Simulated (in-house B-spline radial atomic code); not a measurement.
A run on neutral rubidium that did not converge. Method: scalar-relativistic (X2C) OLYP, spin-polarised, spherical fractional occupations, Fermi nucleus of rms radius 4.2036 fm; computed with a B-spline radial code for spherical atoms.

Command:
```bash
python run_scf.py task.json out
```
Settings (nuclear radius in fm, mass in u):
```
Z                37
configuration    [Ar] 3d10 4s2 4p5.75 5s1 5d0.25
hamiltonian      x2c
method           optx,lyp
spin_polarised   True
nucleus          fermi
rms_radius       4.2036
atomic_mass      84.91179
speed_of_light   137.035999084
```

First and last ten iterations of the last attempt (damped for 15 steps, keeping 80 % of the old Fock matrix, then DIIS):
```
 iter        energy (Eh)    residual
    1       -2981.141398    3.98e-01
    2       -2981.425461    1.29e-01
    3       -2981.609312    7.80e-02
    4       -2981.680225    4.70e-02
    5       -2981.707118    2.85e-02
    6       -2981.717240    1.90e-02
    7       -2981.721055    1.35e-02
    8       -2981.722508    9.75e-03
    9       -2981.723075    7.11e-03
   10       -2981.723304    5.23e-03
  111       -2981.723503    4.45e-05
  112       -2981.723505    5.33e-05
  113       -2981.723504    6.12e-05
  114       -2981.723500    6.91e-05
  115       -2981.723494    8.16e-05
  116       -2981.723505    9.09e-05
  117       -2981.723518    4.80e-05
  118       -2981.723503    3.19e-05
  119       -2981.723517    3.32e-05
  120       -2981.723477    6.18e-05
 not converged after 120 iterations
```

The smallest residual met was 2.6e-05; the threshold is about 4e-07. No energy from this run should be used. Time taken, with all properties: 3.8 s on 1 thread of Arm Neoverse V1, on a shared host.
